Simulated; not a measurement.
Species: Re III. Configuration: [Xe] 4f14 5d4 6d1 (not the ground configuration). All-electron calculation, Dirac Kohn-Sham, PBEsol, spin-unpolarised, spherical densities, point nucleus; open shells fill j = l - 1/2 first. Program: a radial shooting solver on a logarithmic mesh with Libxc functionals.

Unscreened Slater integrals over Kohn-Sham orbitals (hartree). Large and small components are both included. Empty in this configuration: 5d5/2.

integral,value
"F0(6d3/2,6d3/2)",0.18364
"F2(6d3/2,6d3/2)",0.10100
"F0(6d3/2,5d3/2)",0.23327
"F2(6d3/2,5d3/2)",0.051803
"G0(6d3/2,5d3/2)",0.013054
"G2(6d3/2,5d3/2)",0.016349
"F0(6d3/2,4f7/2)",0.24888
"F2(6d3/2,4f7/2)",0.019699
"G3(6d3/2,4f7/2)",0.0056298
"G5(6d3/2,4f7/2)",0.0045131
"F0(6d3/2,4f5/2)",0.24900
"F2(6d3/2,4f5/2)",0.019393
"G1(6d3/2,4f5/2)",0.0057840
"G3(6d3/2,4f5/2)",0.0055077
"F0(6d3/2,5d5/2)",0.23258
"F2(6d3/2,5d5/2)",0.053086
"G2(6d3/2,5d5/2)",0.016383
"G4(6d3/2,5d5/2)",0.013351
"F0(5d3/2,5d3/2)",0.54160
"F2(5d3/2,5d3/2)",0.28223
"F0(5d3/2,4f7/2)",0.69762
"F2(5d3/2,4f7/2)",0.16567
"G3(5d3/2,4f7/2)",0.055289
"G5(5d3/2,4f7/2)",0.043243
"F0(5d3/2,4f5/2)",0.69867
"F2(5d3/2,4f5/2)",0.16328
"G1(5d3/2,4f5/2)",0.060480
"G3(5d3/2,4f5/2)",0.053696
"F0(5d3/2,5d5/2)",0.53389
"F2(5d3/2,5d5/2)",0.27805
"G2(5d3/2,5d5/2)",0.27778
"G4(5d3/2,5d5/2)",0.18371
"F0(4f7/2,4f7/2)",1.5758
"F2(4f7/2,4f7/2)",0.76562
"F4(4f7/2,4f7/2)",0.48383
"F6(4f7/2,4f7/2)",0.34909
"F0(4f7/2,4f5/2)",1.5873
"F2(4f7/2,4f5/2)",0.77130
"F4(4f7/2,4f5/2)",0.48745
"G2(4f7/2,4f5/2)",0.76814
"G4(4f7/2,4f5/2)",0.48554
"G6(4f7/2,4f5/2)",0.35036
"F0(4f7/2,5d5/2)",0.67999
"F2(4f7/2,5d5/2)",0.15670
"F4(4f7/2,5d5/2)",0.073233
"G1(4f7/2,5d5/2)",0.057409
"G3(4f7/2,5d5/2)",0.051115
"G5(4f7/2,5d5/2)",0.040109
"F0(4f5/2,4f5/2)",1.5991
"F2(4f5/2,4f5/2)",0.77724
"F4(4f5/2,4f5/2)",0.49126
"F0(4f5/2,5d5/2)",0.68097
"F2(4f5/2,5d5/2)",0.15441
"F4(4f5/2,5d5/2)",0.071696
"G1(4f5/2,5d5/2)",0.055119
"G3(4f5/2,5d5/2)",0.049512
"G5(4f5/2,5d5/2)",0.038946
"F0(5d5/2,5d5/2)",0.52656
"F2(5d5/2,5d5/2)",0.27441
"F4(5d5/2,5d5/2)",0.18143

Timing: the calculation behind this took 0.22 s of wall time on one thread (processor not recorded).
